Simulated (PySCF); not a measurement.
## Sg⁹²⁺: ionisation energy

Sg⁹²⁺ [Ne] 3s2 3p2 (3P) → Sg⁹³⁺ [Ne] 3s2 3p1 (2P), as a difference of total energies. Calculation: PySCF 2.14, in an even-tempered Gaussian basis (16 s from 38 bohr⁻², ratio 2.5; 13 p from 49 bohr⁻², ratio 2.5; 4 d from 180 bohr⁻², ratio 2.7; 4 f from 280 bohr⁻², ratio 2.7); the spin-free X2C one-electron Hamiltonian (Gaussian nucleus). Correlated levels: outer shells: 1s2 frozen; virtual orbitals above 40 to 60 times the deepest correlated orbital energy dropped. The calculations carry no spin-orbit coupling.

```json
{"method": "UHF", "ionisation energy (eV)": "15025.1"}
{"method": "LDA", "ionisation energy (eV)": "15024.2"}
{"method": "PBE", "ionisation energy (eV)": "15027.2"}
{"method": "PBE0", "ionisation energy (eV)": "15027.0"}
{"method": "r2SCAN", "ionisation energy (eV)": "15028.7"}
{"method": "B2PLYP", "ionisation energy (eV)": "15027.4"}
{"method": "M06-L", "ionisation energy (eV)": "15026.0"}
{"method": "MP2 (outer shells)", "ionisation energy (eV)": "15026.1"}
{"method": "SCS-MP2 (outer shells)", "ionisation energy (eV)": "15025.9"}
```

Spin-orbit coupling is strong in these open shells (close to jj coupling). The scalar numbers leave it out and a first-order estimate fails, so it can dominate the gap to the real levels.

Breit and QED terms and the two-electron picture change are absent.

For comparison: 16600 ± 400 eV (theoretical estimate listed by NIST; NIST Atomic Spectra Database, ionization energies).
